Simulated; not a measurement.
Calculated with an electronic-structure code (gas phase, PBE0-D4/def2-TZVP geometries, no zero-point term in ΔE). CCSD(T)/CBS is the MP2 limit (def2-TZVPP, def2-QZVPP) plus CCSD(T) − MP2 in def2-TZVPP, frozen cores. DFT in def2-TZVPP. B3LYP here is the variant with VWN-RPA as its local correlation; programs differ in this. For Ge outer-core shells are correlated without core-valence functions, which leaves a few kJ/mol of doubt a bond. Scalar relativity is left out up to krypton. One conformer a species, not always the lowest.

Reaction (redistribution): `[SiH3][CH2][GeH2][Cl]` + `SS[SiH2]Cl` → `Cl[SiH2][S][GeH2][Cl]` + `[SiH3]CS`

Is it downhill or uphill in electronic energy at CCSD(T)/CBS, and by how much? (Estimate.)

The calculation gave: Downhill: ΔE = -0.39 eV.

What do these levels give: B3LYP-D4, B2PLYP, r2SCAN, HF/def2-QZVPP, MP2/def2-QZVPP, MP2/CBS(def2)? (Best estimate.)

The program gave: B3LYP-D4 -0.40, B2PLYP -0.41, r2SCAN -0.41, HF/def2-QZVPP -0.46, MP2/def2-QZVPP -0.43, MP2/CBS(def2) -0.42 eV.

Largest T1 diagnostic among the species: 0.011.

Wall times of runs on species here: PBE0-D4/def2-TZVP vibrational analysis (2 runs), 69 to 99 s each. They ran on 2 threads of Arm Neoverse V1 or Intel Xeon 6975P-C. Shared hosts; development build.
